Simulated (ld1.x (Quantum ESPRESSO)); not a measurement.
# Configuration tests for protactinium (Pa) (TM)

ld1.x (Quantum ESPRESSO) 7.5 input, shortened:

```
&input
   title='Pa', zed=91., rel=1, dft='PZ', iswitch=3,
   config='[Rn] 5f2 6d1 7s2 7p0'
 /
 &inputp
   pseudotype=2, tm=.true., lloc=0,
   nlcc=.false.
 /
4
6P  2  1   6.00   0.00  2.40  2.40  0.0
6D  3  2   1.00   0.00  3.90  3.90  0.0
5F  4  3   2.00   0.00  1.45  1.45  0.0
6S  1  0   2.00   0.00  2.20  2.20  0.0
 &test
   configts(1)='5f2 6s2 6p6 6d1 7s2 7p0'
 /
```

Occupied shells without a wave of their own: 7s. They enter only through the test configuration that unscreens the potential.

Energies are relative to the spin-unpolarised reference configuration 5f2 6s2 6p6 6d1 7s2 7p0; without spin polarisation the order of configurations can differ from experiment. Spin-polarised rows fill each open shell by Hund’s rule, majority spin first.

```csv
valence configuration,charge,ΔE all-electron (eV),error AE − PS (meV)
5f2 6s2 6p6 6d1 7s1 7p0,+1,6.806,+536
5f2 6s2 6p6 6d1 7s0 7p0,+2,18.923,+602
5f2 6s2 6p6 6d0 7s0 7p0,+3,37.015,+1846
5f2 6s2 6p6 6d2 7s0 7p0,+1,8.273,-686
5f2 6s2 6p5 6d1 7s2 7p0,+1,26.834,+1539
5f1 6s2 6p6 6d2 7s1 7p0,+1,8.285,-808
5f2 6s2 6p6 6d1 7s2 7p0 (spin-polarised),0,-0.681,+634
5f2 6s2 6p6 6d1 7s1 7p0 (spin-polarised),+1,5.643,+1352
```

Task: What are ΔE and the potential's error for 5f3 6s2 6p6 6d1 7s0 7p0?

Result: ΔE = 8.953 eV all-electron; the error (AE − PS) is +676 meV.

Levels in the configuration 5f2 6s2 6p6 6d1 7s1 7p0 (spin-polarised):

| level | all-electron (eV) | pseudo (eV) |
| --- | --- | --- |
| 5f up | -8.916 | -9.047 |
| 6s up | -52.386 | -52.248 |
| 6p up | -28.988 | -27.973 |
| 6d up | -8.471 | -6.820 |
| 7s up | -9.810 | -9.526 |
| 6s down | -51.193 | -49.895 |
| 6p down | -27.792 | -26.210 |

These tests converged, but a pseudo level misses the all-electron one widely, so the file describes the atom poorly there or has found another state: 5f2 6s2 6p6 6d1 7s1 7p0: 6d by 1.6 eV; 5f3 6s2 6p6 6d1 7s0 7p0: 6d by 1.4 eV; 5f2 6s2 6p5 6d1 7s2 7p0: 6d by 2.0 eV (a node warning on the way). The 7s level has no wave, so the channel is fitted at the deeper level alone: the likely source of the large errors.

A Bessel basis up to 400 Ry misses an occupied level by 0.08 Ry, so cutoffs and ghosts were not judged. The potential misses its own reference levels by up to 1.7 eV, so it is not fit for use.

The calculation behind this needed 3.9 s on one thread (processor not recorded).
